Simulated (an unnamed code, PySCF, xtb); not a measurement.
Energy difference 6 R1 → P1 + 9 P2, each structure at its B3LYP-D3(BJ)/def2-TZVP stationary point, reached from a drawn start (curvature not checked).
R1: CH4 (SMILES C), charge 0, multiplicity 1.
P1: C6H6 (SMILES c1ccccc1), charge 0, multiplicity 1.
P2: H2 (SMILES [H][H]), charge 0, multiplicity 1.

P less R. No zero-point or thermal terms.

Cores are frozen in the correlated methods.

Codes used: unnamed code; PySCF for M06-2X and the D3/D4 terms; xtb for the GFN methods. All values are computed, each at the level named.

```csv
level,reaction energy (eV)
GFN2-xTB,9.032
PBE-D3(BJ)/def2-TZVPP,7.206
revPBE-D4/def2-TZVPP,6.591
PBE0-D3(BJ)/def2-TZVPP,7.736
BHLYP-D3(BJ)/def2-TZVPP,7.881
M06-2X/def2-TZVPP,7.197
CAM-B3LYP-D3(BJ)/def2-TZVPP,7.728
MP2/cc-pVTZ,___
MP2/cc-pVQZ,___
```

Task: Fill in the missing entries.

Result: 
- MP2/cc-pVTZ, reaction energy (eV): 7.043
- MP2/cc-pVQZ, reaction energy (eV): 6.965
